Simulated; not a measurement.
Coupled-cluster run, `C=[CH][GeH2][InH2]`.

```yaml
crystal:
  periodic: [false, false, false]
  atoms:
    - {symbol: C, position_ang: [-0.446020, 1.821192, -0.492980]}
    - {symbol: C, position_ang: [-0.711296, 1.186659, 0.642229]}
    - {symbol: Ge, position_ang: [-0.202832, -0.658724, 1.003919]}
    - {symbol: In, position_ang: [1.074084, -1.778702, -0.971795]}
    - {symbol: H, position_ang: [-0.747258, 2.852487, -0.657032]}
    - {symbol: H, position_ang: [0.083959, 1.343275, -1.312923]}
    - {symbol: H, position_ang: [-1.245641, 1.721094, 1.425867]}
    - {symbol: H, position_ang: [0.653280, -0.686261, 2.291959]}
    - {symbol: H, position_ang: [-1.480453, -1.458555, 1.351277]}
    - {symbol: H, position_ang: [1.412443, -0.925116, -2.439202]}
    - {symbol: H, position_ang: [1.609734, -3.417339, -0.841317]}
basis:
  gaussian: {orbitals: def2-SVP}
correlation: {method: ccsd_t}
```

```sh
$ dft run in.yaml --threads 4 --pin off --events-out ev --progress --plain
```

Output of the program, abridged:

```
Functional definition: HF
1303 factors; integrals over basis functions are off by at most 1.5e-3 eV
mean field evaluation 1: about -63781.7134 eV, gradient 2.4e1 eV
mean field evaluation 2: about -63781.7673 eV, gradient 2.4e1 eV
mean field evaluation 4: about -63783.8398 eV, gradient 2.9e0 eV
mean field evaluation 8: about -63783.8697 eV, gradient 1.5e-1 eV
mean field evaluation 16: about -63783.8108 eV, gradient 5.6e-1 eV
mean field -63783.86984190 eV, -2344.0139824299 hartree, gradient 6.1e-6 eV, S^2 0.000000; 0 other end points of the search recorded, 0 dependent functions left out
15 core orbitals not correlated: weight in the atoms' cores, before any rotation towards them, 1.000 or more for the frozen orbitals, at most 0.000 for the correlated occupied ones
reference -63783.86984190 eV, -2344.0139824299 hartree; 21, 21 occupied and 85, 85 virtual orbitals, 1303 factors
second order -16.08741358 eV of doubles, -0.00000000 eV of singles
cycle   1  -16.65865053 eV  change   -5.7e-1 eV  update   1.1e-1
cycle   2  -17.29383310 eV  change   -6.4e-1 eV  update   3.5e-2
cycle   3  -17.37336362 eV  change   -8.0e-2 eV  update   1.5e-2
cycle   4  -17.37566290 eV  change   -2.3e-3 eV  update   4.2e-3
cycle   5  -17.37585175 eV  change   -1.9e-4 eV  update   1.3e-3
cycle   6  -17.37561953 eV  change    2.3e-4 eV  update   3.7e-4
cycle   7  -17.37565611 eV  change   -3.7e-5 eV  update   1.2e-4
cycle   8  -17.37566884 eV  change   -1.3e-5 eV  update   4.5e-5
perturbative correction -0.58775695 eV, -0.0215996697 hartree
Total energy: -63801.83326770 eV, -2344.6741261520 hartree
```

It took 17 s on 4 threads of a server CPU on a shared host, with 0.75 GiB of host memory at the peak.

The correlation energy is -17.963 eV, 3.3 % of it from (T); the T1 diagnostic reads 0.0106.
